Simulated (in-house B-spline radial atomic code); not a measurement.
Inner levels of livermorium as electrons are removed. A shift is the extra binding of the orbital against the neutral atom ([Rn] 5f14 6d10 7s2 7p1/2(2) 7p3/2(2)). The density at the nucleus is averaged over the nuclear charge. Computed with a B-spline radial code for spherical atoms: Dirac-Hartree-Fock, jj configuration that fills j = l - 1/2 first, finite nuclei.

For ions that NIST doesn't list, the configuration is carried over from the isoelectronic series.

A number in brackets counts the electrons of a j subshell.

```
   ion               configuration  shift of 1s1/2 (eV)  radius of 1s1/2 (bohr)  Σ<r²> (bohr²)  change of density at nucleus (bohr⁻³)
 Lv99+  [Ne] 3s2 3p1/2(2) 3p3/2(3)              10649.8               0.0091484       0.095492                                -533359
Lv100+  [Ne] 3s2 3p1/2(2) 3p3/2(2)                    ?                       ?              ?                                      ?
Lv101+  [Ne] 3s2 3p1/2(2) 3p3/2(1)              11330.8                0.009147       0.067238                                -485318
Lv102+           [Ne] 3s2 3p1/2(2)              11674.6               0.0091462       0.053372                                -460967
Lv103+           [Ne] 3s2 3p1/2(1)              12150.3               0.0091438       0.044193                                -678956
Lv104+                    [Ne] 3s2              12629.8               0.0091413       0.035146                                -901097
Lv105+                    [Ne] 3s1              13037.1               0.0091405         0.0247                           -1.82503e+06
Lv106+                [He] 2s2 2p6              13446.9               0.0091395       0.014367                            -2.7608e+06
Lv107+  [He] 2s2 2p1/2(2) 2p3/2(3)                    ?                       ?              ?                                      ?
Lv108+  [He] 2s2 2p1/2(2) 2p3/2(2)                    ?                       ?              ?                                      ?
Lv109+  [He] 2s2 2p1/2(2) 2p3/2(1)              15795.3                0.009131      0.0077812                             -2.603e+06
Lv110+           [He] 2s2 2p1/2(2)              16588.9               0.0091281      0.0056587                           -2.54941e+06
Lv111+           [He] 2s2 2p1/2(1)              17869.7               0.0091172      0.0045773                           -3.28902e+06
Lv112+                    [He] 2s2              19164.7               0.0091061      0.0035235                             -4.053e+06
Lv113+                    [He] 2s1              20134.4               0.0091053      0.0018726                           -7.55456e+06
Lv114+                         1s2              21110.2               0.0090996     0.00024436                           -1.11082e+07
Lv115+                         1s1              24071.4               0.0090501     0.00012086                           -2.60217e+07
```

(1) Fill in the row of Lv100+.

(2) Fill in the row of Lv107+.

(3) Fill in the row of Lv108+.

## Answers

(1) shift of 1s1/2 (eV): 10989.2; radius of 1s1/2 (bohr): 0.0091477; Σ<r²> (bohr²): 0.081277; change of density at nucleus (bohr⁻³): -509448.

(2) shift of 1s1/2 (eV): 14224.3; radius of 1s1/2 (bohr): 0.0091367; Σ<r²> (bohr²): 0.012135; change of density at nucleus (bohr⁻³): -2.70869e+06.

(3) shift of 1s1/2 (eV): 15007.1; radius of 1s1/2 (bohr): 0.0091339; Σ<r²> (bohr²): 0.0099397; change of density at nucleus (bohr⁻³): -2.65609e+06.

Run times: 18 timed runs behind this took 0.1 to 1.8 s of wall time each (median 0.17 s), on one thread (processor not recorded).
